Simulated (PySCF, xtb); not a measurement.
C2H3F2Ga, SMILES [CH]([Ga]([F])[F])=C.

GFN2-xTB in xtb at its own geometry gives an orbital gap of 4.13 eV and a dipole moment of 5.59 D.

Coordinates come from a TPSSh-D3(BJ)/def2-SVP optimisation. The structure was generated by enumeration; whether it is a known compound was not checked. One conformer was computed; it need not be the lowest.

### Question
What does PySCF with r2SCAN/def2-TZVP give? (Estimate from the structure and the level; the computed values follow.)

### Answer
gap 5.47 eV (levels -7.97 and -2.49 eV), dipole 3.65 D.
